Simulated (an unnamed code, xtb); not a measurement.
One start relaxed at several levels (xtb for GFN2-xTB, else the unnamed code in def2-TZVP; the unnamed code runs restricted): CH6F2Si2 (intended: SMILES F[SiH2][C@H](F)[SiH3]), torsions set: F1-Si2-C3-Si5 = 180 deg, Si2-C3-Si5-H9 = 0 deg.

```xyz
11

F     -0.1135    -0.5676    -2.9155
Si    -0.5594     0.0935    -1.4292
C      0.6406    -0.4577    -0.1080
F      0.6290    -1.8363    -0.0213
Si     0.1475     0.2739     1.5381
H     -1.9162    -0.3530    -1.0792
H     -0.5384     1.5605    -1.5227
H      1.6613    -0.1130    -0.3718
H     -1.0597     1.0950     1.3645
H     -0.1312    -0.8088     2.4935
H      1.2401     1.1136     2.0516
```
Charge 0, spin multiplicity 1.

Bonds are judged by distance (1.2 times the sum of covalent radii, 1.32 for bridging hydrogen, 1.5 where pieces are held stiffly; atoms across a flat four-ring of two O, N, S or halogen bridges, and doubly bridged s-block atoms, are not joined).

```tsv
level	first stationary point	lowering from it (kcal/mol)	final structure	point group	C–F bonds (Å)	C–Si bonds (Å)	F–Si bonds (Å)	lowest mode (cm⁻¹)	rough cost (core-s, shared machine)
GFN2-xTB	minimum	0.0	same bonds	C1	1.405	1.911 to 1.918	1.610	36	-
PBE	minimum	0.0	same bonds	C1	1.428	1.890 to 1.913	1.618	56	200
PBE0	minimum	0.0	same bonds	C1	1.406	1.879 to 1.901	1.599	56	300
```

GFN2-xTB: Another start of this set ends 1.49 kcal/mol lower at this level (same bonds; that end against this one: another conformation, F–Si–C–Si torsions 59° against 165°; C1).
PBE0: Another start of this set ends 0.16 kcal/mol lower at this level (same bonds; that end against this one: another conformation, F–Si–C–Si torsions 47° against 169°; C1).
